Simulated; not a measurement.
Isomers of C3H2O. Gas-phase values, no solvent. Strings in code marks are SMILES.

Quantity: electronic energy of isomers of C3H2O relative to `C=C=C=O`, in eV. The restricted reference of `C#CC=O` and `C=C=C=O` is unstable towards unrestricted orbitals.

Level 1: frozen-core CCSD(T)/6-31g // B3LYP-D3(BJ)/def2-TZVP
Level 2: BLYP/cc-pVTZ // B3LYP-D3(BJ)/def2-TZVP
Level 3: HSE06/cc-pVTZ // B3LYP-D3(BJ)/def2-TZVP
Level 4: LDA/cc-pVTZ // B3LYP-D3(BJ)/def2-TZVP

| species | level 1 | level 2 | level 3 | level 4 |
|---|---|---|---|---|
| `C#CC=O` | -0.188 | 0.350 | 0.282 | 0.43 |
| `O=c1cc1` | 0.83 | 0.65 | 0.212 | 0.267 |
